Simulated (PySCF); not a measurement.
# At (astatine, neutral): BP86 calculation

Configuration: [Xe] 4f14 5d10 6s2 6p4 7s1, high-spin 4P determinant (an excited configuration). Computed with PySCF 2.14 in aug-cc-pwCVTZ-DK3 with one added diffuse shell each of s, d, f type (12s10p9d6f1g, 138 functions), with scalar relativity by spin-free X2C-1e.

```json
{
 "Total energy": "-22873.62 hartree",
 "One-electron energy": "-31201.89 hartree",
 "Hartree (Coulomb) energy": "8752.64 hartree",
 "Exchange-correlation energy": "-424.38 hartree",
 "⟨S²⟩": "3.7523",
 "⟨L²⟩": "2.097",
 "Sum of ⟨r⟩": "54.06 bohr",
 "Sum of ⟨r²⟩": "101.2 bohr²",
 "Traceless quadrupole moment −½Σ⟨3z² − r²⟩ along its main axis": "0.791 e·bohr²",
 "Langevin diamagnetic susceptibility": "-80.2 ×10⁻⁶ cm³/mol",
 "Time after the integrals": "roughly 12 core-seconds"
}
```

```csv
shell,electrons,mean orbital energy (eV),spread (eV),"rms radius, mean of both spins (bohr)"
1s α,1,-95466.4,0,0.0172
1s β,1,-95466.3,0,0.0172
2s α,1,-17310.7,0,0.0694
2s β,1,-17310.7,0,0.0694
2p α,3,-14818.8,0.061,0.0644
2p β,3,-14818.7,0.036,0.0644
3s α,1,-4229.2,0,0.177
3s β,1,-4229.1,0,0.177
3p α,3,-3517.6,0.124,0.181
3p β,3,-3517.6,0.103,0.181
3d α,5,-2784.0,0.111,0.165
3d β,5,-2784.0,0.091,0.165
4s α,1,-999.20,0,0.386
4s β,1,-999.15,0,0.386
4p α,3,-764.35,0.236,0.413
4p β,3,-764.30,0.205,0.413
4d α,5,-491.62,0.234,0.437
4d β,5,-491.57,0.201,0.437
4f α,7,-198.57,0.252,0.455
4f β,7,-198.52,0.213,0.455
5s α,1,-189.61,0,0.835
5s β,1,-189.50,0,0.835
5p α,3,-121.42,0.488,0.947
5p β,3,-121.30,0.389,0.947
5d α,5,-43.536,0.607,1.20
5d β,5,-43.262,0.403,1.20
6s α,1,-23.331,0,2.04
6s β,1,-22.119,0,2.04
6p α,3,-10.307,0.975,2.68
6p β,1,-9.030,0,2.68
7s α,1,-2.365,0,6.02
```

Spin-orbit coupling is strong in this species (close to jj coupling), so the high-spin LS determinant is a model state, not a physical level. The outer electron is Rydberg-like, and this basis confines it to a smaller radius and binds it less than a complete one would.

Densities and radii are taken from the X2C orbitals without a picture-change correction, which distorts them close to the nucleus.
